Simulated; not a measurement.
Reactions of CH$_{4}$BrInO, SMILES `[CH3][In]([OH])[Br]`.

Program: an electronic-structure code. Geometries: PBE0-D4/def2-TZVP. ΔE: electronic, gas phase. CCSD(T)/CBS is the MP2 limit (def2-TZVPP, def2-QZVPP) plus CCSD(T) − MP2 in def2-TZVPP, frozen cores. This one scheme is used for every species. DFT in def2-TZVPP. def2 core potentials past Kr. For As, Br, Ga, In, Y outer-core shells are correlated without core-valence functions, which leaves a few kJ/mol of doubt a bond. Scalar relativity is left out up to krypton. Each species was taken in one conformer, which may not be the lowest.

```csv
reaction,CCSD(T)/CBS(def2) (kcal/mol)
`[CH3][In]([OH])[Br]` + `[SiH3]N[AsH2]` → `C[AsH]N[SiH3]` + `[OH][InH][Br]`,4.5
`[CH3][In]([OH])[Br]` + `[NH2][Al]([SH])[SH]` → `[CH3][In]([NH2])[OH]` + `[SH][Al]([SH])[Br]`,?
`[CH3][In]([OH])[Br]` + `N[SiH](Cl)Br` → `[CH3][In]([Br])[Br]` + `N[SiH](O)Cl`,-27.9
`[CH3][In]([OH])[Br]` + `[OH][InH][Cl]` → `[OH][InH][Br]` + `[CH3][In]([OH])[Cl]`,3.4
`[CH3][In]([OH])[Br]` + `[OH][Y]([OH])[OH]` → `C[O][Y]([OH])[OH]` + `[OH][InH][Br]`,23.6
`[CH3][In]([OH])[Br]` + `[GaH2][CH]1BO1` → `[CH3][In]([OH])[GaH2]` + `BrC1BO1`,?
```

Task: Fill in the missing values. (Best estimate.)

Result: The calculation gave: `[CH3][In]([OH])[Br]` + `[NH2][Al]([SH])[SH]` → `[CH3][In]([NH2])[OH]` + `[SH][Al]([SH])[Br]`: +14.9 kcal/mol; `[CH3][In]([OH])[Br]` + `[GaH2][CH]1BO1` → `[CH3][In]([OH])[GaH2]` + `BrC1BO1`: +32.9 kcal/mol.

Largest T1 diagnostic: 0.016, for `[GaH2][CH]1BO1`.

Wall times of runs on species here (5 to 12 atoms): PBE0-D4/def2-TZVPP single point (17 runs), 1 to 5 s each on 2 to 4 threads; PBE0-D4/def2-TZVP vibrational analysis (17 runs), 39 s to 3.5 min each on 2 to 4 threads, plus one NVIDIA H100 GPU for 2 of the runs. They ran on various AMD EPYC, Arm Neoverse and Intel Xeon processors (where recorded). Some hosts and some GPUs were shared, and the program was a development build.
